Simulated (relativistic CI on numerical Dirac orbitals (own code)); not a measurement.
# Hyperfine structure of Pa XLVII, mass number 231

Calculated at this level of theory: Dirac-Coulomb-Breit CI, KLI orbitals optimised for each configuration, a model potential for QED, unscaled Slater integrals (own radial code, finite nucleus).

Configuration list (outside the closed core [Ar] 3d10): 4s2 4p6 4d9, 4s2 4p6 4d8 4f, 4s2 4p5 4d10, 4s2 4p5 4d9 4f, 4s 4p6 4d10, 4s 4p6 4d9 4f, 4s2 4p6 4d8 5s, 4s2 4p6 4d7 4f 5s, 4s2 4p6 4d8 5p, 4s2 4p6 4d8 5d, 4s2 4p5 4d9 5s. Double excitations out of closed p, d and f shells are left out; levels of such configurations are missing from the list, as are those of other unlisted configurations, and high levels can miss mixing partners.

Nuclear spin I = 3/2, μ = 1.99 μN, Q = -1.72 b (tables of Stone and Pyykkö). The electronic factors are computed for point nuclear moments, without core polarisation or the Bohr-Weisskopf and QED corrections.

```csv
Level,E (eV),A (MHz),B (MHz)
4s2 4p6 4d9 2D_5/2,0.000,30530,84500
4s2 4p6 4d9 2D_3/2,51.758,81190,77500
4s2 4p5 4d10 2P°_3/2,287.667,97910,248000
```

Levels with J = 0, under 50 % of one LS term, or S terms without an open s electron are left out. Small factors come from cancelling terms and can be off by tens of per cent or more.

At this charge energies of transitions that change n are usually good to better than 1 %, and those within a shell (Δn = 0) to a few per cent.

Task: Give the hyperfine levels of 4s2 4p6 4d9 2D_5/2 relative to its centre of gravity.

Result: With K = F(F + 1) − I(I + 1) − J(J + 1), E = AK/2 + B[¾K(K + 1) − I(I + 1)J(J + 1)]/[2I(2I − 1)J(2J − 1)]: F = 1: -101100, F = 2: -107700, F = 3: -54110, F = 4: 135600 MHz.

LS names give the leading component of a level, which can be under half, so a name can repeat, a term be missing and a line seem to break the LS rules.

The calculation behind this needed 1.2 s of wall time on one thread of Arm Neoverse N1. The host was shared with other jobs.
